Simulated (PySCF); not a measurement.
Input for PySCF:
```python
from pyscf import gto, scf, dft, solvent

mol = gto.M(
    atom='''
Si    1.74588698   -0.14303135    0.72007802
N     0.47985452   -0.31670950   -0.46146530
B    -0.87292474    0.05710007   -0.40744939
C    -1.82611909   -0.22083958   -1.64638911
C    -1.43283891    0.74389389    0.90708133
H     1.35965925   -0.80617414    1.96784467
H     2.91338690   -0.79499246    0.12081859
H     2.01447182    1.27774693    0.96331226
H     0.77283390   -0.75995722   -1.32054782
H    -2.71249657   -0.77567205   -1.34319217
H    -2.18614511    0.71629890   -2.06926417
H    -1.34885629   -0.77775448   -2.45109266
H    -0.76941196    1.52813323    1.26595729
H    -1.50438462    0.01177993    1.71054918
H    -2.42208517    1.17617046    0.77787308
''',
    basis='6-31g',
    verbose=3,
)

mf = dft.RKS(mol)
mf.xc = 'pbe'
mf = mf.PCM()
mf.with_solvent.method = 'IEF-PCM'
mf.with_solvent.eps = 46.826
mf.with_solvent.r_probe = 0.5
mf.kernel()
mf.analyze()
```

### Question
What is the computed nuclear repulsion energy (PBE/6-31G, IEF-PCM(dimethylsulfoxide) in PySCF)?

### Answer
216.2351 Eh

### Question
Give the total energy at the level PBE/6-31G, IEF-PCM(dimethylsulfoxide).

### Answer
-450.9130 Eh

### Question
What is the computed number of basis functions (PBE/6-31G, IEF-PCM(dimethylsulfoxide))?

### Answer
69

### Question
Give the dipole moment at the level PBE/6-31G, IEF-PCM(dimethylsulfoxide).

### Answer
1.13 D

### Question
Estimate the HOMO-LUMO gap that PBE/6-31G, IEF-PCM(dimethylsulfoxide) returns for this input.

### Answer
6.47 eV

### Question
Give the HOMO energy at the level PBE/6-31G, IEF-PCM(dimethylsulfoxide).

### Answer
-6.29 eV

### Question
Roughly what does it cost on one core?

### Answer
roughly 60 core-seconds.
